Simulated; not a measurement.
The numbers below are computed, except where a source is named.
Problem. Excited configurations of the protactinium ion Pa4+: one electron is placed in a higher orbital outside [Rn]. The ground configuration is [Rn] 5f1. Code: a radial shooting solver on a logarithmic mesh with Libxc functionals. Model: scalar-relativistic Kohn-Sham, PBEsol, spin-unpolarised, spherical densities, finite nucleus; Fermi nuclear charge, rms radius 5.6995 fm. Excitation = E - E(ground); binding = E(ion) - E, where the ion is the core of charge +5; n* = 5/sqrt(2 binding) in atomic units, and the quantum defect is n - n*.

outer orbital  excitation (eV)  binding (eV)     n*  quantum defect  eigenvalue (eV)  <r> (bohr)
6f                      25.334        20.186  4.105           1.895          -17.624       3.909
7s                      10.180        35.340  3.102           3.898          -31.884       3.011
7p                      17.405        28.115  3.478           3.522          -25.365       3.587
7d                      25.160        20.360  4.087           2.913          -18.357       4.631
7f                      32.261        13.260  5.065           1.935          -11.879       6.672

Estimate the row for 6d.

Solution. excitation (eV) 7.034; binding (eV) 38.486; n* 2.973; quantum defect 3.027; eigenvalue (eV) -33.748; <r> (bohr) 2.319. The Delta-SCF ionisation energy is 45.520 eV (NIST Atomic Spectra Database: 44.3 eV, theoretical). Self-interaction in the functional shifts the binding energies and quantum defects, so they are the method's values and not measured ones. Spin polarisation and multiplet splitting are left out, so open shells lie too high by an amount that depends on their filling. Spin-orbit splitting is averaged out at the scalar-relativistic level.

Beside tabulated values, note that spin-unpolarised runs miss the spin-polarisation part of the exchange energy of open shells, and scalar-relativistic runs lack spin-orbit coupling.

Run times: 8 timed runs behind this needed 0.16 to 0.18 s of wall time each (median 0.18 s), on one thread (processor not recorded).
